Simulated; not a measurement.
Reaction (redistribution): `[CH3][Al]([OH])[Br]` + `C[N](C)[Zn][Br]` → `[OH][Al]([Br])[Br]` + `[CH3][Zn][N](C)C`

Computed with an electronic-structure code on PBE0-D4/def2-TZVP structures; ΔE is electronic, products minus reactants. CCSD(T)/CBS is the MP2 limit (def2-TZVPP, def2-QZVPP) plus CCSD(T) − MP2 in def2-TZVPP, frozen cores. DFT in def2-TZVPP. For Br outer-core shells are correlated without core-valence functions, which leaves a few kJ/mol of doubt a bond. Scalar relativity is left out up to krypton. Each species was taken in one conformer, which may not be the lowest.

```tsv
species	revPBE-D4 energy (Eh)
`[CH3][Al]([OH])[Br]`	-2932.22232
`C[N](C)[Zn][Br]`	-4487.86734
`[OH][Al]([Br])[Br]`	-5466.29456
`[CH3][Zn][N](C)C`	-1953.79274
```

(1) Work out ΔE.

Largest T1 diagnostic among the species: 0.014.

Results:

(1) ΔE = (-5466.29456) + (-1953.79274) − (-2932.22232) − (-4487.86734) = 0.00236 Eh = +6.2 kJ/mol. CCSD(T)/CBS gives +16.1 kJ/mol.

From PBE to PBE0 (25 % exact exchange), in def2-TZVPP and without D4, ΔE moves by +6.4 kJ/mol. In def2-TZVPP, CCSD(T) changes the Hartree–Fock value by −27.8 kJ/mol (the triples alone add −3.7 kJ/mol) and MP2 by −34.5 kJ/mol.

Wall-clock times of runs on species here: PBE0-D4/def2-TZVP vibrational analysis (4 runs), 76 s to 6.3 min each. They ran on 2 to 4 threads of Arm Neoverse V2 (where recorded), plus one NVIDIA H100 GPU for 2 of the runs. Some shared hosts and GPUs; development build.
